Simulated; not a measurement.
Results of a calculation; reference values are marked as such.
Sb XXVII, 25 electrons, occupied as [Ar] 3d7. Code: a radial shooting solver on a logarithmic mesh with Libxc functionals. Model: scalar-relativistic Kohn-Sham, BLYP, spin-polarised, spherical densities, finite nucleus; open shells are filled with parallel spins first (spin-orbit coupling, left out, can overturn this in heavy ions); Fermi nuclear charge, rms radius 4.6802 fm.

Local quantities along the radius. ELF = 1/(1 + alpha^2) is the electron localisation function; alpha = (tau - tau_W)/tau_unif compares the Pauli kinetic energy density with that of the uniform gas (summed over spins); r v_xc is r times the local exchange-correlation potential of spin up (hartree bohr). tau is taken from the large components.

r (bohr),ELF,alpha,r v_xc
0.0009808,0.999,0.02321,-0.09956
0.001106,0.999,0.02311,-0.1039
0.001247,0.999,0.02310,-0.1089
0.001406,0.999,0.02320,-0.1148
0.001598,0.999,0.02342,-0.1221
0.001802,0.999,0.02376,-0.1299
0.002031,0.999,0.02424,-0.1387
0.00229,0.999,0.02487,-0.1485
0.002582,0.999,0.02569,-0.1596
0.002911,0.999,0.02673,-0.1718
0.003283,0.999,0.02802,-0.1853
0.003731,0.999,0.02974,-0.2011
0.004207,0.999,0.03174,-0.2173
0.004743,0.999,0.03423,-0.2349
0.005348,0.999,0.03733,-0.2538
0.006029,0.998,0.04121,-0.2740
0.006798,0.998,0.04612,-0.2954
0.007665,0.997,0.05239,-0.3179
0.008711,0.996,0.06113,-0.3428
0.009822,0.995,0.07198,-0.3668
0.01107,0.993,0.08649,-0.3910
0.01249,0.989,0.1062,-0.4149
0.01408,0.982,0.1336,-0.4381
0.01587,0.971,0.1721,-0.4601
0.0179,0.951,0.2274,-0.4800
0.02034,0.910,0.3139,-0.4987
0.02293,0.842,0.4326,-0.5133
0.02586,0.735,0.6007,-0.5252
0.02916,0.595,0.8251,-0.5347
0.03287,0.457,1.090,-0.5432
0.03706,0.360,1.335,-0.5527
0.04179,0.319,1.462,-0.5674
0.0475,0.339,1.396,-0.5972
0.05355,0.415,1.188,-0.6441
0.06038,0.529,0.9441,-0.7044
0.06808,0.644,0.7433,-0.7662
0.07676,0.727,0.6120,-0.8204
0.08654,0.768,0.5502,-0.8619
0.09758,0.763,0.5577,-0.8881
0.1109,0.697,0.6592,-0.8988
0.125,0.566,0.8751,-0.8957
0.141,0.404,1.213,-0.8878
0.159,0.300,1.529,-0.8892
0.1792,0.296,1.540,-0.9240
0.2021,0.397,1.232,-1.002
0.2278,0.561,0.8847,-1.091
0.259,0.707,0.6442,-1.161
0.292,0.779,0.5330,-1.187
0.3292,0.801,0.4979,-1.168
0.3712,0.785,0.5233,-1.104
0.4185,0.725,0.6163,-0.9987
0.4718,0.602,0.8128,-0.8628
0.532,0.408,1.206,-0.7153
0.6046,0.184,2.105,-0.5712
0.6817,0.057,4.078,-0.4758
0.7686,0.012,9.124,-0.4817
0.8667,0.002,23.82,-0.7740
0.9771,0.000,73.46,-1.388
1.102,0.000,275.6,-0.9059
1.242,0.000,1295,-0.1407

On this mesh the ELF has minima near r = 0.042, 0.18 bohr, which separate the shells, and maxima near 0.087 (0.77), 0.33 (0.80).

Cost: the calculation behind this took 0.2 s of wall time on one thread (processor not recorded).
